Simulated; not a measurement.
## Molecular dynamics of Si16F, charge -1

The input (input.yaml):

```yaml
crystal:
  lattice:
    - [0.0, 5.43, 5.43]
    - [5.43, 0.0, 5.43]
    - [5.43, 5.43, 0.0]
  atoms:
    - { symbol: Si, position: [0.0004678, 0.00082959, -0.00136083] }
    - { symbol: Si, position: [0.12540378, 0.1256128, 0.12453815] }
    - { symbol: Si, position: [-0.00089029, -0.00055317, 0.49967752] }
    - { symbol: Si, position: [0.1253388, 0.12431393, 0.62368638] }
    - { symbol: Si, position: [0.00252207, 0.49930932, -0.00054153] }
    - { symbol: Si, position: [0.1250138, 0.6250996, 0.12515286] }
    - { symbol: Si, position: [0.0001743, 0.49927351, 0.50077847] }
    - { symbol: Si, position: [0.12550002, 0.62435501, 0.62583706] }
    - { symbol: Si, position: [0.49894093, 0.00313656, -0.00069381] }
    - { symbol: Si, position: [0.62478406, 0.12541313, 0.12488143] }
    - { symbol: Si, position: [0.50033965, 5.398e-05, 0.5002938] }
    - { symbol: Si, position: [0.62410204, 0.12583695, 0.6259633] }
    - { symbol: Si, position: [0.49915527, 0.49943198, -0.00040176] }
    - { symbol: Si, position: [0.62476626, 0.62538848, 0.12580394] }
    - { symbol: Si, position: [0.49884707, 0.49906457, 0.50355181] }
    - { symbol: Si, position: [0.62463272, 0.62467918, 0.62565568] }
    - { symbol: F, position: [0.87358152, 0.87729278, 0.37975522] }
total_charge: -1
basis:
  ecutwfc: 420.0
kpoints:
  mp_grid: { grid: [2, 2, 2] }
hamiltonian:
  xc: lda
  pseudopotentials: { kind: paw, paw: { folder: soft_1 } }
scf:
  occupations: { method: fermi_dirac, width: 0.02 }
  lower_state_search: "off"
  max_iter: 65
md:
  timestep: 3.0
  n_steps: 140
  ensemble: nvt_langevin
  temperature: 1200.0
  initial_velocities: maxwell_boltzmann
  seed: 247656
  friction: 1.0
```

Launched with:

```bash
$ dft run input.yaml --threads 1 --pin off --max-ram 3072MiB --backend cpu --events-out ev --progress --plain --runs-dir out
```

It starts from a partly relaxed structure (largest force component 0.07 eV/Å).

Output, in part (step lines):

```
md step     0: t =     0.00 fs  T =  1129.4 K  F+E_penalty+E_count = -10523.18116870 eV  E_kin = 2.481792 eV  (12 SCF iters)
md step     1: t =     3.00 fs  T =  1364.0 K  F+E_penalty+E_count = -10523.12279313 eV  E_kin = 2.997387 eV  (7 SCF iters)
md step     2: t =     6.00 fs  T =  1575.8 K  F+E_penalty+E_count = -10522.98047306 eV  E_kin = 3.462651 eV  (7 SCF iters)
md step     3: t =     9.00 fs  T =  1138.1 K  F+E_penalty+E_count = -10522.83449972 eV  E_kin = 2.500814 eV  (8 SCF iters)
md step     4: t =    12.00 fs  T =  1040.2 K  F+E_penalty+E_count = -10522.83909763 eV  E_kin = 2.285691 eV  (7 SCF iters)
md step     5: t =    15.00 fs  T =  1222.8 K  F+E_penalty+E_count = -10522.83499348 eV  E_kin = 2.686994 eV  (7 SCF iters)
md step     6: t =    18.00 fs  T =  1920.6 K  F+E_penalty+E_count = -10522.69570304 eV  E_kin = 4.220318 eV  (7 SCF iters)
md step     7: t =    21.00 fs  T =   950.5 K  F+E_penalty+E_count = -10522.43967313 eV  E_kin = 2.088659 eV  (7 SCF iters)
[... lines left out ...]
md step   140: t =   420.00 fs  T =   795.7 K  F+E_penalty+E_count = -10520.48929435 eV  E_kin = 1.748492 eV  (8 SCF iters)
```

The steps, from the saved trajectory:

```tsv
time (fs)	T (K)	potential energy less start (eV)
0	1129	0.000
12	1040	0.342
24	888	0.864
36	873	1.148
48	1069	1.343
60	1118	0.835
72	1020	1.001
84	1421	1.244
96	1313	1.283
108	1511	1.403
120	1234	1.511
132	887	1.491
144	1561	1.253
156	1130	1.416
168	1316	1.727
180	1053	1.696
192	1575	2.083
204	917	1.890
216	889	1.898
228	1088	2.007
240	973	1.980
252	1372	2.003
264	1005	1.868
276	1196	1.767
288	1278	1.560
300	1023	1.657
312	1183	2.001
324	1403	2.107
336	862	1.985
348	850	1.990
360	1402	1.873
372	1046	1.805
384	1191	2.690
396	1451	2.011
408	1080	2.165
420	796	2.692
```

All steps were run. A run of 0.42 ps of so small a system gives no equilibrium averages. The friction is so strong that the motion is overdamped, so the time scale means little. Limits of this set-up: coarse k mesh, PAW files made for another functional, a small cell, in which the defect meets its images, charged cell in a uniform background, uncorrected.

Mean squared displacements from the first frame to the last, about the centre of mass: Si 0.06 Å², F 0.21 Å².

Last frame:

```xyz
17
Lattice="0.0000 5.4300 5.4300 5.4300 0.0000 5.4300 5.4300 5.4300 0.0000" Properties=species:S:1:pos:R:3
Si 0.033 -0.479 -0.043
Si 1.148 1.029 1.388
Si 2.821 2.459 0.212
Si 4.096 3.961 1.416
Si 2.814 -0.227 2.713
Si 4.265 1.046 4.057
Si 5.641 2.702 2.715
Si 6.955 3.739 4.381
Si -0.095 2.712 2.753
Si 1.411 3.831 4.042
Si 2.630 5.274 2.537
Si 3.844 6.623 4.197
Si 3.052 2.536 5.274
Si 4.136 3.892 6.797
Si 5.381 5.292 5.285
Si 6.794 6.894 6.539
F 6.492 6.899 9.613
```

Time of the run: 11 min on 1 thread of Arm Neoverse V2, on a shared host, peak memory 0.54 GiB.
